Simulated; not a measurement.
Input (RI-MP2/def2-TZVPP):
A basis named .json is the Basis Set Exchange file of that set.

Input:
```yaml
crystal:
  periodic: [false, false, false]
  atoms:
    - {symbol: Ge, position_ang: [-0.00000000, -0.00000000, -1.13240811]}
    - {symbol: Ge, position_ang: [0.00000000, 0.00000000, 1.05062557]}
    - {symbol: H, position_ang: [0.00000000, 0.00000000, 2.61704156]}
basis:
  gaussian:
    orbitals: def2-TZVPP
    fitting: {mean_field: def2-universal-jkfit, correlation: def2-TZVPP-RIFIT.json}
total_charge: -1
magnetization: {spin_polarized: false}
correlation: {method: mp2, electrons: outside_noble_gas}
```

End of the output:

```
integrals: 0.05 GiB planned
550 factors; integrals over basis functions are off by at most 1.1e0 eV
348 factors; integrals over basis functions are off by at most 1.3e2 eV
mean field: 0.37 GiB planned
mean field evaluation 1: about -112961.2745 eV, gradient 1.3e1 eV
mean field evaluation 2: about -112961.7158 eV, gradient 9.4e0 eV
mean field evaluation 4: about -112961.8814 eV, gradient 1.3e0 eV
mean field evaluation 8: about -112961.8892 eV, gradient 1.6e-6 eV
mean field -112961.88921887 eV, -4151.2728604748 hartree, gradient 1.6e-6 eV, S^2 0.000000; 0 other end points of the search recorded, 0 dependent functions left out; unrestricted orbitals would lower it
28 core orbitals not correlated
reference -112961.88921887 eV, -4151.2728604748 hartree; 5, 5 occupied and 77, 77 virtual orbitals, 348 factors
second order -6.26578895 eV of doubles, -0.00000000 eV of singles
Total energy: -112968.15500782 eV, -4151.5031239717 hartree
```

It need not be the lowest isomer of its formula. Whether it binds its extra electron was not tested at this geometry.
